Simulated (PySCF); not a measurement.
Ionisation energy along the 5-electron series

Calculated with PySCF 2.14 and a two-component X2C-1e Hamiltonian (Gaussian nucleus, no Breit or QED terms), each ion in its own even-tempered basis scaled to its charge; GMP2 freezes nothing and drops the highest virtual spinors. Values in eV. NIST values: (m) measured, (s) semi-empirical, (t) theoretical.

| ion | configuration | GHF (spin-free) | GMP2 (spin-free) | GHF (screened spin-orbit) | GMP2 (screened spin-orbit) | NIST |
| --- | --- | --- | --- | --- | --- | --- |
| Lr⁹⁸⁺ | [He] 2s2 2p1 | 36794.1 | 36794.7 | 42335.8 | 42332.4 | 42300 ± 500 (t) |
| Rf⁹⁹⁺ | [He] 2s2 2p1 | 37598.8 | 37599.4 | 43445.4 | 43441.9 | 43400 ± 500 (t) |
| Db¹⁰⁰⁺ | [He] 2s2 2p1 | 38414.4 | 38414.9 | 44581.8 | 44578.3 | 44500 ± 500 (t) |

Between Z = 103 and Z = 105 the GMP2 (screened spin-orbit) value grows as Z to the power 2.69.
